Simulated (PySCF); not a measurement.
Someone meant to run WB97X/6-31G, TDA (PySCF) on C$_{2}$H$_{4}$F, doublet, at a GFN2-xTB geometry.

Here is a job for PySCF.
```python
from pyscf import gto, scf, dft, tdscf

mol = gto.M(
    atom='''
C    -1.16553401    0.18073828   -0.27310863
C     0.28464573    0.39919424   -0.16684820
F     1.01770171   -0.57839873    0.40561743
H    -1.59446038    0.89677655   -0.96911708
H    -1.67318377    0.30040910    0.69392193
H    -1.36695734   -0.83331423   -0.61775863
H     0.76061569    1.36212196   -0.11786204
''',
    basis='6-31g',
    spin=1,
    verbose=3,
)

mf = dft.UKS(mol)
mf.xc = 'wb97x'
mf.kernel()
td = mf.TDDFT_TDA()
td.nstates = 5
td.kernel()
td.analyze()
```

It wrote (shortened):

```
converged SCF energy = -178.303471597375  <S^2> = 0.75389328  2S+1 = 2.0038895
Traceback (most recent call last):
  File "input.py", line 21, in <module>
  File "site-packages/pyscf/scf/hf.py", line 1813, in __getattr__
AttributeError: 'UKS' object has no attribute 'TDDFT_TDA'
```

Q: Why isn't this the intended calculation, and what should change?

A: The class name is misspelt. The run stops with an error: `AttributeError: 'UKS' object has no attribute 'TDDFT_TDA'`. Mend: TDA.
```diff
 mf.kernel()
-td = mf.TDDFT_TDA()
+td = mf.TDA()
 td.nstates = 5
```
The mended run converges to -178.30347 Eh.
